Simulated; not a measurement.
AlF₂H₃Si, SMILES `F[SiH](F)[AlH2]`. The species carries charge 0 and has multiplicity 1.

Cartesian coordinates in Å:
```
F 1.873 0.682 -0.829
Si 0.914 -0.439 -0.204
F 1.573 -0.881 1.188
Al -1.323 0.544 0.224
H 1.026 -1.619 -1.102
H -2.607 -0.082 -0.467
H -1.454 1.794 1.189
```

Q: List the harmonic frequencies (cm⁻¹, unscaled) at PBE0-D4/def2-TZVP. (Best estimate.)

A: The calculation gave: 33, 126, 178, 295, 378, 455, 549, 756, 813, 826, 866, 913, 1921, 1936, 2206.

Q: Is this a minimum?

A: Yes, all 15 modes are real.

Q: Give the ideal-gas thermochemistry at 298.15 K and 1 bar (rigid rotor, harmonic oscillator; point group Cs, symmetry number 1).

A: Zero-point energy 73.3 kJ/mol; H(298) − E = 92.9 kJ/mol; entropy 343.0 J/(mol·K), of which translation 165.8, rotation 111.2, vibration 66.0; G(298) − E = -9.3 kJ/mol. Modes under 100 cm⁻¹ are hindered rotations or soft bends, so the harmonic entropy is rough.

Q: Rotational constants (cm⁻¹)?

A: 0.2178, 0.08836, 0.07062.

Wall times of runs on this molecule (7 atoms): PBE0-D4/def2-TZVP vibrational analysis, 3.3 min; PBE0-D4/def2-TZVP relaxation, 4.6 min. They ran on 2 threads of Intel Xeon at 2.5 GHz. The hosts were shared, so the times are rough. The program was a development build.
